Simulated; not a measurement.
Start from `CB(F)[SiH3]` and change one element to get `[CH3][In]([F])[SiH3]`.

PBE0-D4/def2-TZVP geometries, multiplicity 1.

Elements past krypton have def2 core potentials.

```
                                          property  `CB(F)[SiH3]`
  size of the dipole moment (B3LYP/def2-TZVPP) / D           1.33
             LUMO energy (ωB97M-V/def2-TZVPP) / eV           0.79
size of the dipole moment (ωB97M-V/def2-TZVPP) / D           1.33
                HOMO energy (PBE0/def2-TZVPP) / eV          -7.95
               HOMO energy (B3LYP/def2-TZVPP) / eV          -7.76
               LUMO energy (B3LYP/def2-TZVPP) / eV          -1.42
```

Task: What does the change do to each property? (Estimate.)

Result: the program gave:
| property | `[CH3][In]([F])[SiH3]` | shift |
| --- | --- | --- |
| size of the dipole moment (B3LYP/def2-TZVPP) / D | 3.37 | 2.04 |
| LUMO energy (ωB97M-V/def2-TZVPP) / eV | -0.19 | -0.98 |
| size of the dipole moment (ωB97M-V/def2-TZVPP) / D | 3.36 | 2.03 |
| HOMO energy (PBE0/def2-TZVPP) / eV | -7.52 | 0.43 |
| HOMO energy (B3LYP/def2-TZVPP) / eV | -7.31 | 0.45 |
| LUMO energy (B3LYP/def2-TZVPP) / eV | -1.98 | -0.56 |

With PBE0 the HOMO rises by 0.43 eV and the LUMO falls by 0.50 eV, so the gap narrows by about 0.93 eV. PBE moves the HOMO by 0.25 eV and ωB97M-V by 0.58 eV. Dipoles are sizes alone; their direction can turn.

B3LYP here is the variant with VWN-RPA as its local correlation; programs differ in this.

Positive LUMOs are unbound, so they and the gaps depend on the basis.

Wall times of runs on species here (10 atoms): PBE0-D4/def2-TZVPP single point (2 runs), 1.6 to 3.4 s each; B97M-V/def2-TZVPP single point (2 runs), 3.6 to 12 s each; wB97M-V/def2-TZVPP single point (2 runs), 5.5 to 16 s each; PBE0-D4/def2-TZVP relaxation (2 runs), 29 to 34 s each; PBE0-D4/def2-TZVP vibrational analysis (2 runs), 67 s to 2.4 min each. They ran on 2 to 4 threads (processor not recorded). The program was a development build.
